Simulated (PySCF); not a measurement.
C3H9AlO2 (SMILES C[CH2][Al]([OH])[O]C), singlet, geometry from GFN2-xTB (such geometries of metal compounds can be far from the true shape); PySCF with PBE/6-31G.

Starting point, a job that works:

Input for PySCF:
```python
from pyscf import gto, scf, dft

mol = gto.M(
    atom='''
Al   -0.17240609    0.24866448    0.16488686
C     1.67741920   -0.40603484   -0.28470632
C     2.80195452    0.46059979    0.27519971
H     1.77158885   -0.47569299   -1.37183224
H     1.78522279   -1.43117265    0.08012125
H     2.74759810    0.51149143    1.36010308
H     2.73528980    1.47603608   -0.10821265
H     3.77688260    0.05486495    0.00050335
O    -0.33890001    1.61370606    1.06761856
H    -0.46184952    2.39540072    1.58491400
O    -1.41156986   -0.67121857   -0.42963353
C    -2.45993606   -1.44461665   -0.92567228
H    -2.29622720   -2.49774606   -0.68123687
H    -3.40965581   -1.12509917   -0.48832943
H    -2.52043742   -1.34031014   -2.01236656
''',
    basis='6-31g',
    verbose=4,
)

mf = dft.RKS(mol)
mf.xc = 'pbe'
mf.kernel()
```

It converges to -512.11982 Eh.

Edit:
```diff
 mf = dft.RKS(mol)
-mf.xc = 'pbe'
+mf.xc = 'pbe,'
 mf.kernel()
```

Task: What does the program do after this edit?

Result: A comma was put behind the name, which keeps the exchange part alone. The run ends without an error, but with the wrong result: -510.23725 Eh against -512.11982 Eh for the correct input (1181.3 kcal/mol). Signs: functional in use pbe, in place of pbe.

Edit:
```diff
 mf = dft.RKS(mol)
-mf.xc = 'pbe'
+mf.xc = ',pbe'
 mf.kernel()
```

Task: What does the program do after this edit?

Result: A comma was put ahead of the name, which keeps the correlation part alone. The run ends without an error, but with the wrong result: -460.00537 Eh against -512.11982 Eh for the correct input (52.11 Eh). Signs: functional in use ,pbe in place of pbe.
